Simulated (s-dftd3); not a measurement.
C$_{7}$H$_{7}$, charge +1, singlet, at a GFN2-xTB geometry (a state made from the parent by changing its charge); D3(zero) for pbe (s-dftd3 1.4.0).

Input for s-dftd3:
```
$ s-dftd3 mol.xyz --zero pbe --json dftd3.json --noedisp --grad

# file mol.xyz
14

C      2.34129826    -0.21655659     0.05068225
C      0.98372128    -0.09098855     0.02129468
C      0.36545783     1.20304643    -0.09717360
C     -0.99884820     1.31494941    -0.12549295
C     -1.79670657     0.16618500    -0.03889343
C     -1.22744224    -1.10903038     0.07730028
C      0.13419233    -1.24926119     0.10798957
H      2.99070435     0.64507954    -0.01356934
H      2.81836484    -1.18238495     0.13931866
H      0.99765768     2.07642624    -0.16266020
H     -1.46705020     2.28376604    -0.21426102
H     -2.87317149     0.26575180    -0.06219574
H     -1.86869580    -1.97522876     0.14205189
H      0.59215442    -2.22347469     0.19707497
```

It wrote (shortened):

```
-----------------------------------
 s i m p l e   D F T - D 3  v1.4.0
-----------------------------------

Zero (Chai-Head-Gordon) damping: pbe-D3(0)
--------------------
  s6         1.0000
  s8         0.7220
  s9         0.0000
 rs6         1.2170
 rs8         1.0000
 alp        14.0000
--------------------

Dispersion energy:      -4.2321300838517E-03 Eh

Gradient norm:           2.1227570232819E-04 Eh/a0
--------------------------------------------------
     #    Z           dE/dx      dE/dy      dE/dz
--------------------------------------------------
     1    6 C    -2.947E-05  2.726E-06 -6.380E-07
     2    6 C     8.752E-06 -8.095E-07  1.895E-07
     3    6 C    -3.681E-05 -7.659E-05  6.000E-06
     4    6 C    -9.734E-06 -8.450E-05  7.045E-06
     5    6 C     8.884E-05 -8.217E-06  1.923E-06
     6    6 C     6.234E-06  8.482E-05 -7.121E-06
     7    6 C    -2.185E-05  8.202E-05 -7.270E-06
     8    1 H    -2.178E-05  1.303E-06 -4.110E-07
     9    1 H    -2.165E-05  2.715E-06 -5.292E-07
    10    1 H     3.313E-05 -4.008E-05  3.862E-06
    11    1 H    -1.656E-05  7.643E-06 -8.777E-07
    12    1 H    -1.459E-06  1.350E-07 -3.159E-08
    13    1 H    -1.770E-05 -4.475E-06  1.361E-07
    14    1 H     4.006E-05  3.331E-05 -2.278E-06
--------------------------------------------------

Virial:
--------------------------------------------------
      component           x          y          z
--------------------------------------------------
          x      -4.576E-04 -5.348E-05 -1.766E-06
          y      -5.348E-05 -1.011E-03  8.516E-05
          z      -1.766E-06  8.516E-05 -7.260E-06
--------------------------------------------------

[Info] JSON dump of results written to 'dftd3.json'
```
